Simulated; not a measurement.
Program: an electronic-structure code.

Input:

```yaml
crystal:
  periodic: [false, false, false]
  atoms:
    - { symbol: "N", position_ang: [-0.69383, -1.42335, 0.10928] }
    - { symbol: Ga, position_ang: [-0.12763, 0.26291, -0.27259] }
    - { symbol: O, position_ang: [1.1567, 1.01694, 0.55859] }
    - { symbol: H, position_ang: [-1.46056, -1.9216, -0.32607] }
    - { symbol: H, position_ang: [-0.65391, 1.23446, -1.32576] }
    - { symbol: H, position_ang: [1.77924, 0.83065, 1.25655] }
magnetization:
  spin_polarized: true
  initial_magnetization: 1
basis:
  gaussian: { orbitals: def2-SVP }
hamiltonian:
  xc: b3lyp
  dispersion: d4
neb:
  order_check: false
  images: 5
  f_tol: 0.05
  max_iterations: 8
  final_atoms:
    - { symbol: "N", position_ang: [-0.69383, -1.42335, 0.10928] }
    - { symbol: Ga, position_ang: [-0.12763, 0.26291, -0.27259] }
    - { symbol: O, position_ang: [-0.83675, 1.22197, -1.49172] }
    - { symbol: H, position_ang: [-1.46056, -1.9216, -0.32607] }
    - { symbol: H, position_ang: [0.9948, 1.06682, 0.37851] }
    - { symbol: H, position_ang: [-1.53736, 1.17576, -2.13703] }
  initial_path:
    images:
      - { positions_ang: [[-0.69383, -1.42335, 0.10928], [-0.12763, 0.26291, -0.27259], [1.1567, 1.01694, 0.55859], [-1.46056, -1.9216, -0.32607], [-0.65391, 1.23446, -1.32576], [1.77924, 0.83065, 1.25655]] }
      - { positions_ang: [[-0.82797625, -1.34403504, 0.12792383], [-0.16874675, 0.29577637, -0.27662791], [1.15582779, 0.98189035, 0.54246716], [-1.28592299, -1.98238719, -0.29414827], [-0.64032595, 1.27948284, -1.3412594], [1.76715415, 0.76928267, 1.2416446]] }
      - { positions_ang: [[-0.9621225, -1.26472007, 0.14656766], [-0.2098635, 0.32864274, -0.28066582], [1.15495559, 0.94684069, 0.52634432], [-1.11128598, -2.04317437, -0.26222654], [-0.6267419, 1.32450569, -1.35675881], [1.7550683, 0.70791533, 1.22673919]] }
      - { positions_ang: [[-1.09626876, -1.18540511, 0.16521148], [-0.25098026, 0.36150911, -0.28470373], [1.15408338, 0.91179104, 0.51022149], [-0.93664897, -2.10396156, -0.23030481], [-0.61315784, 1.36952853, -1.37225821], [1.74298245, 0.646548, 1.21183379]] }
      - { positions_ang: [[-0.9621225, -1.26472007, 0.14656766], [-0.2098635, 0.32864274, -0.28066582], [0.49047225, 1.01518402, -0.15709234], [-1.11128598, -2.04317437, -0.26222654], [-0.0771719, 1.26862569, -0.78866881], [0.64953496, 0.822952, 0.09554586]] }
      - { positions_ang: [[-0.82797625, -1.34403504, 0.12792383], [-0.16874675, 0.29577637, -0.27662791], [-0.17313887, 1.11857701, -0.82440617], [-1.28592299, -1.98238719, -0.29414827], [0.45881405, 1.16772284, -0.2050794], [-0.44391252, 0.999356, -1.02074207]] }
      - { positions_ang: [[-0.69383, -1.42335, 0.10928], [-0.12763, 0.26291, -0.27259], [-0.83675, 1.22197, -1.49172], [-1.46056, -1.9216, -0.32607], [0.9948, 1.06682, 0.37851], [-1.53736, 1.17576, -2.13703]] }
  spring: -5.0
```

Run as:

```bash
$ dft run input.yaml --threads 2 --pin off --max-ram 3072MiB --backend cpu --events-out ev --progress --plain --runs-dir out
```

**Question.** What does the program answer?

**Answer.** The program refused the input.

```
Error: invalid value for `neb.spring`: must be finite and > 0; got -5 eV/Å²
```

Timing: the B3LYP-D4/def2-SVP path search behind this (6 atoms in its input) lasted 0.02 s of wall time on 2 threads of Arm Neoverse V1. The host was shared, and the program was a development build.
